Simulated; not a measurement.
Input:
A basis named .json is the Basis Set Exchange file of that set.

Input:
```yaml
crystal:
  periodic: [false, false, false]
  atoms:
    - {symbol: C, position_ang: [-1.93316744, 0.10856913, -0.08207281]}
    - {symbol: C, position_ang: [-1.23742733, -1.19134183, 0.12153581]}
    - {symbol: C, position_ang: [0.17241586, -1.18304788, 0.59800190]}
    - {symbol: C, position_ang: [1.03417128, -0.15771119, -0.15196171]}
    - {symbol: C, position_ang: [0.34412962, 1.20426018, -0.16856691]}
    - {symbol: C, position_ang: [-1.03997165, 1.12545357, -0.81068795]}
    - {symbol: N, position_ang: [2.33738485, -0.04569424, 0.50594611]}
    - {symbol: H, position_ang: [-2.20628471, 0.53959210, 0.89727596]}
    - {symbol: H, position_ang: [-2.87317399, -0.03222413, -0.62013512]}
    - {symbol: H, position_ang: [-1.80719040, -2.11109451, 0.14356510]}
    - {symbol: H, position_ang: [0.61795387, -2.17874229, 0.51759275]}
    - {symbol: H, position_ang: [0.21916912, -0.91091351, 1.66614984]}
    - {symbol: H, position_ang: [1.11976890, -0.49932301, -1.19584320]}
    - {symbol: H, position_ang: [0.26435825, 1.56228664, 0.86316801]}
    - {symbol: H, position_ang: [0.96889050, 1.92461205, -0.70582990]}
    - {symbol: H, position_ang: [-0.93775673, 0.82518126, -1.85805778]}
    - {symbol: H, position_ang: [-1.51472382, 2.10925770, -0.80743219]}
    - {symbol: H, position_ang: [2.93707403, 0.59741306, 0.00086833]}
    - {symbol: H, position_ang: [2.80931899, -0.94327774, 0.51956552]}
basis:
  gaussian:
    orbitals: cc-pVQZ
    fitting: {mean_field: def2-universal-jkfit, correlation: cc-pVQZ-RIFIT.json}
magnetization: {spin_polarized: true, initial_magnetization: 1}
correlation: {method: mp2, electrons: outside_noble_gas}
```

Task: Predict the final energy.

Result: -290.01486 Eh (RI-MP2/cc-pVQZ). The basis has 745 functions.

It need not be the lowest isomer of its formula.
